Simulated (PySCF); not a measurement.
# How the method moves the HOMO and LUMO of `C#C[SiH2]/C=C\F`

Compound: C4H5FSi.
Numbering: `[CH:1]#[C:2][SiH2:3]/[CH:4]=[CH:5]\[F:6]` (hydrogens: H7 on C1; H8, H9 on Si3; H10 on C4; H11 on C5)

Geometry (PBE0-D3(BJ)/def2-SVP, Å), atoms numbered from 1 in this order:
```xyz
11
C4H5FSi angstrom
C      2.9850   -0.8689    0.5554
C      1.9535   -0.2277    0.4811
Si     0.3986    0.7444    0.3675
C     -1.0224   -0.4459    0.1225
C     -2.2874   -0.0471    0.0298
F     -2.6279    1.2389    0.1061
H      3.8978   -1.4346    0.6201
H      0.2325    1.5321    1.6234
H      0.5102    1.6952   -0.7768
H     -0.8392   -1.5214    0.0479
H     -3.1624   -0.6907   -0.1126
```

Basis pcSseg-2 throughout (PySCF), one geometry. Geometry: PBE0-D3(BJ)/def2-SVP, one conformer, isolated molecule.

Q: How do the orbital energies, the gap and the dipole change with the method?

A: 
```json
{"method": "BLYP", "kind": "GGA", "HOMO (eV)": "-6.52", "LUMO (eV)": "-1.58", "gap (eV)": "4.94", "μ (D)": "1.62", "SCF cycles": "18"}
{"method": "B97-D", "kind": "GGA", "HOMO (eV)": "-6.61", "LUMO (eV)": "-1.60", "gap (eV)": "5.01", "μ (D)": "1.62", "SCF cycles": "17"}
{"method": "OPBE", "kind": "GGA", "HOMO (eV)": "-6.63", "LUMO (eV)": "-1.60", "gap (eV)": "5.03", "μ (D)": "1.56", "SCF cycles": "17"}
{"method": "PBE", "kind": "GGA", "HOMO (eV)": "-6.66", "LUMO (eV)": "-1.72", "gap (eV)": "4.94", "μ (D)": "1.59", "SCF cycles": "18"}
{"method": "KT2", "kind": "GGA", "HOMO (eV)": "-6.67", "LUMO (eV)": "-1.70", "gap (eV)": "4.96", "μ (D)": "1.59", "SCF cycles": "17"}
{"method": "KT3", "kind": "GGA", "HOMO (eV)": "-6.69", "LUMO (eV)": "-1.67", "gap (eV)": "5.02", "μ (D)": "1.59", "SCF cycles": "18"}
{"method": "BP86", "kind": "GGA", "HOMO (eV)": "-6.75", "LUMO (eV)": "-1.79", "gap (eV)": "4.96", "μ (D)": "1.60", "SCF cycles": "15"}
{"method": "LDA", "kind": "LDA", "HOMO (eV)": "-6.82", "LUMO (eV)": "-1.93", "gap (eV)": "4.89", "μ (D)": "1.60", "SCF cycles": "17"}
{"method": "B97-2", "kind": "global hybrid", "HOMO (eV)": "-7.60", "LUMO (eV)": "-0.82", "gap (eV)": "6.78", "μ (D)": "1.70", "SCF cycles": "14"}
{"method": "B3LYP", "kind": "global hybrid", "HOMO (eV)": "-7.64", "LUMO (eV)": "-1.00", "gap (eV)": "6.63", "μ (D)": "1.71", "SCF cycles": "14"}
{"method": "PBE0", "kind": "global hybrid", "HOMO (eV)": "-7.85", "LUMO (eV)": "-0.79", "gap (eV)": "7.07", "μ (D)": "1.70", "SCF cycles": "14"}
{"method": "mPW1PW91", "kind": "global hybrid", "HOMO (eV)": "-7.88", "LUMO (eV)": "-0.79", "gap (eV)": "7.08", "μ (D)": "1.71", "SCF cycles": "14"}
{"method": "BHandHLYP", "kind": "global hybrid", "HOMO (eV)": "-8.91", "LUMO (eV)": "0.23", "gap (eV)": "9.14", "μ (D)": "1.82", "SCF cycles": "13"}
{"method": "CAM-B3LYP", "kind": "range-separated hybrid", "HOMO (eV)": "-9.20", "LUMO (eV)": "0.32", "gap (eV)": "9.51", "μ (D)": "1.75", "SCF cycles": "14"}
{"method": "wB97X-D", "kind": "range-separated hybrid", "HOMO (eV)": "-9.70", "LUMO (eV)": "1.00", "gap (eV)": "10.70", "μ (D)": "1.72", "SCF cycles": "14"}
{"method": "HF", "kind": "Hartree–Fock", "HOMO (eV)": "-10.48", "LUMO (eV)": "2.72", "gap (eV)": "13.20", "μ (D)": "1.95", "SCF cycles": "12"}
{"method": "LC-wPBE", "kind": "range-separated hybrid", "HOMO (eV)": "-10.56", "LUMO (eV)": "1.44", "gap (eV)": "12.01", "μ (D)": "1.75", "SCF cycles": "14"}
```

The HOMO spans 4.05 eV, from BLYP down to LC-wPBE, and the gap runs from 4.89 eV (LDA) to 13.20 eV (HF). Over the methods BLYP (0 %), B97-D (0 %), OPBE (0 %), PBE (0 %), KT2 (0 %), KT3 (0 %), BP86 (0 %), LDA (0 %), B97-2 (21 %), B3LYP (20 %), PBE0 (25 %), mPW1PW91 (25 %), BHandHLYP (50 %), HF (100 %), a straight line through the gap against the share of exact exchange rises by 0.83 eV for each 10 % (correlation coefficient 1.000). The dipole ranges from 1.56 D (OPBE) to 1.95 D (HF). This basis has no diffuse functions.

Timing: 17 timed runs behind this (inputs of 11 atoms) took 30 to 71 s of wall time each (median 55 s), on one thread of Arm Neoverse V1. Among them: HF/pcSseg-2 NMR shielding, 30 s; mPW1PW91/pcSseg-2 NMR shielding, 39 s; LDA/pcSseg-2 NMR shielding, 47 s; B97-D/pcSseg-2 NMR shielding, 58 s; KT2/pcSseg-2 NMR shielding, 64 s; BLYP/pcSseg-2 NMR shielding, 71 s. This isn't a like-for-like benchmark. The hosts were shared with other jobs.
